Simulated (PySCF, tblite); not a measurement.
`CC[P@@H](=S)C#CPC`. Computed geometry: GFN2-xTB, gas phase.

```
atom  x, y, z in Å
C1    -2.6114   -0.1069   -1.2365
C2    -2.4165   -0.7433    0.1305
P3    -1.3852    0.2869    1.2501
S4    -1.1141   -0.3937    3.0386
C5     0.0976    0.5728    0.3478
C6     1.2453    0.6816   -0.0302
P7     2.8200    0.7924   -0.8211
C8     3.7258   -0.3572    0.3198
H9    -1.6486    0.0880   -1.7057
H10   -3.1482    0.8359   -1.1481
H11   -3.1843   -0.7693   -1.8819
H12   -3.3716   -0.9079    0.6400
H13   -1.9136   -1.7138    0.0546
H14   -1.9990    1.5412    1.1486
H15    3.1669    1.9742   -0.1461
H16    4.7959   -0.2469    0.1510
H17    3.4416   -1.3837    0.0896
H18    3.4906   -0.1440    1.3609
```

What is the longest distance between nuclei?

H11···H16, 8.25 Å; the next longest distance is 8.21 Å.

Work out the bond lengths C1–H9, C2–P3, P3=S4, P3–C5, C8–H16 in Å.

For C1–H9 the difference vector is (0.9628, 0.1949, -0.4692) Å, of length 1.0886 Å. C1–H9 1.089; C2–P3 1.838; P3=S4 1.933; P3–C5 1.759; C8–H16 1.089 Å.

Give the dihedral angles H10–C1–C2–H13, C1–C2–P3–H14, H10–C1–C2–P3, C6–P7–C8–H16, H11–C1–C2–P3.

H10–C1–C2–H13 178° (antiperiplanar); C1–C2–P3–H14 50° (synclinal); H10–C1–C2–P3 -63° (synclinal); C6–P7–C8–H16 -166° (antiperiplanar); H11–C1–C2–P3 177° (antiperiplanar). Dihedral signs follow IUPAC: positive where, seen along the central bond, the front bond turns clockwise onto the rear one.

What is the repulsion energy of the bare nuclei, Σ ZA·ZB/RAB?

562.97 Eh over 153 pairs, with full nuclear charges and distances in bohr; the largest single term is 65.71 Eh (P3 with S4).

How far apart are these pairs, which share no bond: C1···H15, C2···H16, S4···C8, C6···H13, C6···H14?

C1···H15 6.238 Å (6 bonds apart); C2···H16 7.229 Å (6 bonds apart); S4···C8 5.551 Å (5 bonds apart); C6···H13 3.965 Å (4 bonds apart); C6···H14 3.557 Å (3 bonds apart).

How far are the heavy atoms from their best plane (unweighted least squares)?

0.462 Å rms; C1 0.16, C2 0.63, P3 0.43, S4 0.03, C5 0.47, C6 0.42, P7 0.29, C8 0.78 Å (magnitudes).

Where is the centre of mass (commonest isotopes), and what is the radius of gyration?

Mass 163.998 u; centre at (0.054, 0.126, 0.630) Å; Rg = √(Σ m r²/M) = 2.670 Å. As Ia + Ib + Ic = 2 Σ m r², the three principal moments sum to 2338.9 u·Å².

What are the angles H10–C1–H11, C2–C1–H10, H9–C1–H11, C2–P3–C5, C5–P3–H14, S4–P3–C5, P3–C5–C6, P7–C8–H18?

From the scalar product of the two bond vectors; for H10–C1–H11 it is -0.3740 Å² over 1.0885 × 1.0879 Å², cos θ = -0.3159. H10–C1–H11 108.4°; C2–C1–H10 110.7°; H9–C1–H11 108.6°; C2–P3–C5 104.6°; C5–P3–H14 100.8°; S4–P3–C5 114.4°; P3–C5–C6 166.4°; P7–C8–H18 111.2°.

Write the matrix of distances between heavy atoms (Å, lower triangle).

```
C1    0.000
C2    1.520  0.000
P3    2.800  1.838  0.000
S4    4.539  3.206  1.933  0.000
C5    3.211  2.846  1.759  3.105  0.000
C6    4.117  3.933  2.952  4.018  1.213  0.000
P7    5.521  5.539  4.715  5.637  2.971  1.766  0.000
C8    6.530  6.157  5.235  5.551  3.746  2.712  1.856  0.000
```

Its lowest GFN2-xTB frequency is 15 cm⁻¹, too small to tell a flat minimum from a shallow saddle. The numbers are those of one conformer. 3 starts were optimised and ended at 0.00, 0.15 and 0.78 kcal/mol (GFN2-xTB); the lowest of these is shown.

Run time: one of the runs behind this, the PBE0/pcSseg-1 NMR shielding run (18 atoms in its input), took 77 s of wall time on one thread (processor not recorded).
